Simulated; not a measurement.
The numbers below are computed, except where a source is named.
The uranium ion U2+, configuration [Rn] 5f4 (the NIST ground configuration). Code: a radial shooting solver on a logarithmic mesh with Libxc functionals. Model: scalar-relativistic Kohn-Sham, LDA (Slater exchange, Perdew-Wang correlation), spin-polarised, spherical densities, finite nucleus; open shells are filled with parallel spins first (spin-orbit coupling, left out, can overturn this in heavy ions); Fermi nuclear charge, rms radius 5.8571 fm.

Unscreened Slater integrals over Kohn-Sham orbitals (cm^-1). They are taken over the spin-up orbitals.

\begin{tabular}{lr}
integral & value \\ \hline
F0(5f,5f) & 132650 \\
F2(5f,5f) & 63999 \\
F4(5f,5f) & 41040 \\
F6(5f,5f) & 29853 \\
F0(5f,6p) & 116210 \\
F2(5f,6p) & 54228 \\
G2(5f,6p) & 40612 \\
G4(5f,6p) & 29086 \\
F0(5f,6s) & 131980 \\
G3(5f,6s) & 44525 \\
F0(5f,5d) & 162520 \\
F2(5f,5d) & 72360 \\
F4(5f,5d) & 45343 \\
G1(5f,5d) & 82695 \\
G3(5f,5d) & 50692 \\
G5(5f,5d) & 36015 \\
F0(6p,6p) & 107920 \\
F2(6p,6p) & 58959 \\
F0(6p,6s) & 118030 \\
G1(6p,6s) & 73360 \\
F0(6p,5d) & 131960 \\
F2(6p,5d) & 43556 \\
G1(6p,5d) & 13055 \\
G3(6p,5d) & 12360 \\
F0(6s,6s) & 133160 \\
F0(6s,5d) & 156890 \\
G2(6s,5d) & 27554 \\
F0(5d,5d) & 222370 \\
F2(5d,5d) & 117750 \\
F4(5d,5d) & 80104 \\
\end{tabular}

Derived for the open shells (J is the average intra-shell exchange parameter used in DFT+U). 5f: F4/F2 = 0.641, F6/F2 = 0.466, J = (286 F2 + 195 F4 + 250 F6)/6435 = 5248 cm^-1.

The run behind this needed 0.43 s (wall time) on one thread (processor not recorded).
